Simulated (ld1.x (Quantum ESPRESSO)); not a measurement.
## How hard is this Mo (Z = 42) TM semilocal potential?

```json
{"Element": "molybdenum", "Generator": "ld1.x (Quantum ESPRESSO) 7.5", "Type": "norm-conserving Troullier–Martins (semilocal form)", "Functional": "PBE", "Relativity": "scalar-relativistic", "Frozen core": "[Ar] 3d10 4s2", "Valence charge": "12", "Reference configuration": "4p6 4d5 5s1 5p0", "Partial waves": "5s (bound): rc 2.40 bohr; 4d (bound): rc 2.25 bohr; 4p (bound): rc 2.00 bohr", "Local potential": "the p channel", "Core correction": "none"}
```

The pseudo-atom Hamiltonian at the reference potential is diagonalised in spherical Bessel functions j_l(qr) that vanish at 20 bohr, with q² up to the cutoff. All-electron valence levels (Ry): 5s -0.3003, 4d -0.2758, 4p -2.8286, 5p -0.0767.

Question: How do the lowest levels (Ry) of each channel move with the cutoff, and are there ghosts?

Answer:

```json
{"cutoff (Ry)": "8", "s #1": "-0.2964", "d #1": "0.0097", "p #1": "-2.2113", "p #2": "-0.0475", "p #3": "0.0610", "Σ f·Δε (mRy)": "5135.2"}
{"cutoff (Ry)": "12", "s #1": "-0.2994", "d #1": "-0.0775", "p #1": "-2.6297", "p #2": "-0.0660", "p #3": "0.0538", "Σ f·Δε (mRy)": "2186.1"}
{"cutoff (Ry)": "21", "s #1": "-0.3000", "d #1": "-0.2376", "p #1": "-2.8209", "p #2": "-0.0800", "p #3": "0.0493", "Σ f·Δε (mRy)": "237.6"}
{"cutoff (Ry)": "30", "s #1": "-0.3003", "d #1": "-0.2713", "p #1": "-2.8282", "p #2": "-0.0814", "p #3": "0.0489", "Σ f·Δε (mRy)": "25.1"}
{"cutoff (Ry)": "45", "s #1": "-0.3003", "d #1": "-0.2758", "p #1": "-2.8285", "p #2": "-0.0815", "p #3": "0.0489", "Σ f·Δε (mRy)": "0.9"}
{"cutoff (Ry)": "55", "s #1": "-0.3003", "d #1": "-0.2758", "p #1": "-2.8286", "p #2": "-0.0815", "p #3": "0.0489", "Σ f·Δε (mRy)": "0.3"}
{"cutoff (Ry)": "400", "s #1": "-0.3003", "d #1": "-0.2758", "p #1": "-2.8286", "p #2": "-0.0815", "p #3": "0.0489", "Σ f·Δε (mRy)": "0.0"}
```

Result: no extra level below or beside the all-electron valence levels (s, d, p tested); the semilocal form is local in each channel, so this says nothing of the separable form that plane-wave codes build from it; 10 mRy is reached at 35 Ry and 1 mRy at 45 Ry.

The run behind this needed 4.1 s on one thread (processor not recorded).
